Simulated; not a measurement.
Reaction (substitution at a C–Si bond): `C#C[Si](C)(C)Cl` + `O[SiH](F)[TeH]` → `C[Te][SiH](O)F` + `C#C[SiH](C)Cl`

Calculated with an electronic-structure code (gas phase, PBE0-D4/def2-TZVP geometries, no zero-point term in ΔE). CBS: MP2 limit from def2 TZ/QZ plus the TZ coupled-cluster correction, frozen cores. Functionals use def2-TZVPP. B3LYP here is the variant with VWN-RPA as its local correlation; programs differ in this. def2 core potentials past Kr. For Te outer-core shells are correlated without core-valence functions, which leaves a few kJ/mol of doubt a bond. One conformer a species, not always the lowest.

| level | ΔE (kJ/mol) |
| --- | --- |
| PBE-D4 | 51.3 |
| B3LYP-D4 | 51.0 |
| PBE | 50.4 |
| PBE0 | 53.4 |
| SCS-MP2/def2-TZVPP | 47.7 |
| MP2/def2-QZVPP | 48.2 |
| HF/CBS(def2) | 50.6 |
| MP2/CBS(def2) | 46.9 |

**Question.** What does CCSD(T)/CBS give? (An estimate is asked.)

**Answer.** The program gave: +48.3 kJ/mol. The listed levels differ from it by 3.0, 2.7, 2.1, 5.1, -0.6, -0.1, 2.3, -1.4 kJ/mol.

Largest T1 diagnostic among the species: 0.012.

CCSD(T)/CBS has its own doubt, a few kJ/mol and more with outer-core shells, so smaller differences from it don't rank the levels.

Wall-clock times of runs on species here: CCSD(T)/def2-TZVPP single point (4 runs), 4.5 s to 4.9 min each. They ran on 2 to 4 threads of AMD EPYC 7R13 or Arm Neoverse V2 (where recorded), plus one NVIDIA H100 GPU for one of the runs. Some shared hosts and GPUs; development build.
